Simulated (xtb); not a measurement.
xtb input (GFN2-xTB):

```bash
xtb mol.xyz --gfn 2 --ohess tight --chrg 0 --uhf 0
```
mol.xyz:
```
6

C     -1.38643130     0.55338262    -0.01656270
N     -1.38650206    -0.59672458     0.01270962
C      0.38709043    -0.00927409     0.00855299
H      0.80580654     0.97479200    -0.02846402
H      0.77555229    -0.48231748     0.86543403
H      0.76377012    -0.48957060    -0.90789640
```

Output:

```
           -------------------------------------------------
          |                Calculation Setup                |
           -------------------------------------------------

molecular fragmentation (1/2 indicates fragments):
111112
# atoms in fragment 1/2:     5     1
 fragment masses (1/2) :       40.04        1.01
CMA distance (Bohr)    :   3.459
constraining FC (au)   :  0.0500

           -------------------------------------------------
          |                 G F N 2 - x T B                 |
           -------------------------------------------------

        Reference                      10.1021/acs.jctc.8b01176
      * Hamiltonian:
        H0-scaling (s, p, d)           1.850000    2.230000    2.230000
        zeta-weighting                 0.500000
      * Dispersion:
        s8                             2.700000
        a1                             0.520000
        a2                             5.000000
        s9                             5.000000
      * Repulsion:
        kExp                           1.500000    1.000000
        rExp                           1.000000
      * Coulomb:
        alpha                          2.000000
        third order                    shell-resolved
        anisotropic                    true
        a3                             3.000000
        a5                             4.000000
        cn-shift                       1.200000
        cn-exp                         4.000000
        max-rad                        5.000000

          ...................................................
          :                      SETUP                      :
          :.................................................:
          :  # basis functions                  15          :
          :  # atomic orbitals                  15          :
          :  # shells                            9          :
          :  # electrons                        16          :
          :  max. iterations                   250          :
          :  Hamiltonian                  GFN2-xTB          :
          :  restarted?                      false          :
          :  GBSA solvation                  false          :
          :  PC potential                    false          :
          :  electronic temp.          300.0000000     K    :
          :  accuracy                    1.0000000          :
          :  -> integral cutoff          0.2500000E+02      :
          :  -> integral neglect         0.1000000E-07      :
          :  -> SCF convergence          0.1000000E-05 Eh   :
          :  -> wf. convergence          0.1000000E-03 e    :
          :  Broyden damping             0.4000000          :
          :  net charge                          0          :
          :  unpaired electrons                  0          :
          ...................................................

[...]

      molecular mass/u    :       41.0519973
   center of mass at/Å    :       -0.7249588       0.0505045      -0.0065434
  moments of inertia/u·Å² :        0.3202849E+01   0.4896620E+02   0.4896635E+02
rotational constants/cm⁻¹ :        0.5263325E+01   0.3442708E+00   0.3442697E+00

 * 5 selected distances

     #   Z          #   Z                                           value/Å
     1   6 C        2   7 N                                       1.1614389
     2   7 N        3   6 C                                       1.3962789 (max)
     3   6 C        4   1 H                                       1.0913711 (min)
     3   6 C        5   1 H                                       1.0914395
     3   6 C        6   1 H                                       1.0913829

 * 2 distinct bonds (by element types)

   Z      Z             #   av. dist./Å        max./Å        min./Å
   1 H    6 C           3     1.0913978     1.0914395     1.0913711
   6 C    7 N           2     1.2788589     1.3962789     1.1614389

           -------------------------------------------------
          |               Frequency Printout                |
           -------------------------------------------------
 projected vibrational frequencies (cm⁻¹)
eigval :       -0.00    -0.00    -0.00    -0.00     0.00     0.00
eigval :      329.13   329.49  1021.37  1080.07  1080.19  1381.04
eigval :     1442.46  1442.47  2256.88  2991.40  2991.75  3001.15
 reduced masses (amu)
   1: 11.75   2:  7.72   3: 10.51   4: 12.06   5:  9.41   6:  5.23   7: 11.72   8: 11.72
   9: 11.03  10:  3.96  11:  3.96  12:  2.89  13:  1.52  14:  1.52  15: 13.03  16:  1.95
  17:  1.95  18:  1.22
 IR intensities (km·mol⁻¹)
   1:  0.09   2:  7.27   3:  1.73   4:  2.40   5:  7.24   6:  1.11   7:  0.33   8:  0.33
   9:  2.29  10:  0.03  11:  0.04  12:  2.79  13:  9.43  14:  9.39  15:  3.49  16: 13.25
  17: 13.27  18: 12.27
 Raman intensities (Ä⁴*amu⁻¹)
   1:  0.00   2:  0.00   3:  0.00   4:  0.00   5:  0.00   6:  0.00   7:  0.00   8:  0.00
   9:  0.00  10:  0.00  11:  0.00  12:  0.00  13:  0.00  14:  0.00  15:  0.00  16:  0.00
  17:  0.00  18:  0.00
 output can be read by thermo (or use thermo option).
 writing <g98.out> molden fake output.
 recommended (thermochemical) frequency scaling factor: 1.0
Refinement of some symmetry elements was terminated before convergence was reached.
Some symmetry elements may remain unidentified.
Molecule has the following symmetry elements: (C3) 3*(sigma)
It seems to be the C3v point group
Note: The following floating-point exceptions are signalling: IEEE_DENORMAL
normal termination of xtb
           -------------------------------------------------
          |             Thermodynamic Functions             |
           -------------------------------------------------

c3v symmetry found (for desy threshold:  0.10E+00) used in thermo

          ...................................................
          :                      SETUP                      :
          :.................................................:
          :  # frequencies                          12      :
          :  # imaginary freq.                       0      :
          :  linear?                             false      :
          :  only rotor calc.                    false      :
          :  symmetry                              c3v      :
          :  rotational number                       3      :
          :  scaling factor                  1.0000000      :
          :  rotor cutoff                   50.0000000 cm⁻¹ :
          :  imag. cutoff                  -20.0000000 cm⁻¹ :
          :.................................................:

    mode    ω/cm⁻¹     T·S(HO)/kcal·mol⁻¹    T·S(FR)/kcal·mol⁻¹   T·S(vib)
   ------------------------------------------------------------------------
   ------------------------------------------------------------------------

   temp. (K)  partition function   enthalpy   heat capacity  entropy
                                   cal/mol     cal/K/mol   cal/K/mol   J/K/mol
 298.15  VIB   1.61                  551.039      4.483      2.798
         ROT  0.223E+04              888.752      2.981     18.303
         INT  0.360E+04             1439.792      7.464     21.102
         TR   0.254E+27             1481.254      4.968     37.047
         TOT                        2921.0456    12.4325    58.1492   243.2963

       T/K    H(0)-H(T)+PV         H(T)/Eh          T*S/Eh         G(T)/Eh
   ------------------------------------------------------------------------
    298.15    0.465498E-02    0.487316E-01    0.276286E-01    0.211030E-01
   ------------------------------------------------------------------------

         :::::::::::::::::::::::::::::::::::::::::::::::::::::
         ::                  THERMODYNAMIC                  ::
         :::::::::::::::::::::::::::::::::::::::::::::::::::::
         :: total free energy          -8.629724682092 Eh   ::
         ::.................................................::
         :: total energy               -8.650827717851 Eh   ::
         :: zero point energy           0.044076616218 Eh   ::
         :: G(RRHO) w/o ZPVE           -0.022973580460 Eh   ::
         :: G(RRHO) contrib.            0.021103035758 Eh   ::
         :::::::::::::::::::::::::::::::::::::::::::::::::::::

optimized geometry written to: xtbopt.xyz

           -------------------------------------------------
          | TOTAL ENERGY               -8.650827717851 Eh   |
          | TOTAL ENTHALPY             -8.602096119099 Eh   |
          | TOTAL FREE ENERGY          -8.629724682092 Eh   |
          | GRADIENT NORM               0.000220024191 Eh/α |
          | HOMO-LUMO GAP               5.885562415188 eV   |
           -------------------------------------------------

------------------------------------------------------------------------
------------------------------------------------------------------------
 total:
 SCF:
 ANC optimizer:
 analytical hessian:
```
